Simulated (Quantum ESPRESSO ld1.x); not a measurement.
Input (ld1.x (Quantum ESPRESSO 7.5)):

```
 &input
    atom='At',
    iswitch=1,
    rel=1,
    lsd=1,
    dft='PW',
    config='[Kr] 4d10 4f12 5s2 5d2',
    prefix='ld1',
    max_out_wfc=37,
    file_charge='ld1.rho',
 /
```

Command: `OMP_NUM_THREADS=1 ld1.x < ld1.in > ld1.out`

Output (excerpt):

```
     Program LD1 v.7.5 starts

     --------------------------- All-electron run ----------------------------

     scalar relativistic calculation

     atomic number is 85.00
     dft =PW   lsd =1 sic =0 latt =0  beta=0.20 tr2=1.0E-14
     Exchange-correlation= PW
                           (   1   4   0   0   0   0   0)
     mesh =2131 r(mesh) =  99.22091 a.u. xmin = -8.00 dx = 0.00800
     1 Ry =  13.60569312 eV, c = 137.03599908

     n l     nl                  e(Ry)          e(Ha)          e(eV)
     1 0     1S 1( 1.00)     -7092.8725     -3546.4362    -96503.4462
     2 0     2S 1( 1.00)     -1323.5624      -661.7812    -18007.9840
     2 1     2P 1( 3.00)     -1132.6784      -566.3392    -15410.8750
     3 0     3S 1( 1.00)      -357.0727      -178.5363     -4858.2214
     3 1     3P 1( 3.00)      -302.9156      -151.4578     -4121.3769
     4 0     4S 1( 1.00)      -117.0468       -58.5234     -1592.5033
     4 1     4P 1( 3.00)       -99.0344       -49.5172     -1347.4319
     3 2     3D 1( 5.00)      -250.3139      -125.1569     -3405.6938
     4 2     4D 1( 5.00)       -79.1196       -39.5598     -1076.4766
     4 3     4F 1( 7.00)       -57.4854       -28.7427      -782.1291
     5 0     5S 1( 1.00)       -52.1364       -26.0682      -709.3515
     5 2     5D 1( 2.00)       -38.3063       -19.1531      -521.1833
     1 0     1S 2( 1.00)     -7092.8712     -3546.4356    -96503.4295
     2 0     2S 2( 1.00)     -1323.5139      -661.7570    -18007.3240
     2 1     2P 2( 3.00)     -1132.6368      -566.3184    -15410.3092
     3 0     3S 2( 1.00)      -356.8956      -178.4478     -4855.8121
     3 1     3P 2( 3.00)      -302.7333      -151.3667     -4118.8964
     4 0     4S 2( 1.00)      -116.7738       -58.3869     -1588.7887
     4 1     4P 2( 3.00)       -98.7710       -49.3855     -1343.8479
     3 2     3D 2( 5.00)      -250.1570      -125.0785     -3403.5591
     4 2     4D 2( 5.00)       -78.8529       -39.4264     -1072.8480
     4 3     4F 2( 5.00)       -57.1956       -28.5978      -778.1858
     5 0     5S 2( 1.00)       -51.7723       -25.8862      -704.3985
     5 2     5D 2( 0.00)       -37.9149       -18.9575      -515.8588

     final scf error:  8.6E-15 reached in  24 iterations

     Etot =  -45254.521498 Ry,  -22627.260749 Ha, -615719.131928 eV
     Total magnetization:    4.00 Bohr mag.

     Ekin =   51785.093541 Ry,   25892.546770 Ha,  704572.091063 eV
     Encl = -110642.985530 Ry,  -55321.492765 Ha,-1505374.507339 eV
     Eh   =   14352.532108 Ry,    7176.266054 Ha,  195276.147403 eV
     Exc  =    -749.161617 Ry,    -374.580808 Ha,  -10192.863054 eV
```

Run on one thread of a shared host, so times are rough (Intel(R) Xeon(R) Processor @ 2.60GHz): 0.75 s of CPU time, 0.79 s wall, 24 iterations on 2131 mesh points.
